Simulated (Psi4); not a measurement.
Here is a job for Psi4.
```
memory 2 GB

molecule {
1 2
  B     0.98106325   -1.05992046   -0.04989976
  N     1.37494395    0.29061409    0.18228070
  B     0.39244819    1.28444706    0.30957374
  N    -0.96506531    1.03622627    0.05511563
  B    -1.40209965   -0.30055796   -0.17940997
  N    -0.38755264   -1.27096670   -0.32061857
  H     1.78919192   -1.90645476   -0.03050713
  H     2.35520248    0.48796067    0.32713174
  H     0.70048702    2.32894591    0.76549555
  H    -1.66024944    1.76742990    0.10891670
  H    -2.54768103   -0.52456909   -0.26618943
  H    -0.65029188   -2.16427148   -0.72361180
}

set basis sto-3g
set reference uks

energy('m06-2x')
print_variables()
```

Q: Give the nuclear repulsion energy at the level M06-2X/STO-3G run with Psi4.

A: 200.0178 Eh

Q: What number of basis functions does M06-2X/STO-3G give?

A: 36

The nuclear repulsion energy follows from the geometry alone, and the number of basis functions from the atoms and the basis set. Neither depends on the functional or on the state on which the SCF converges.
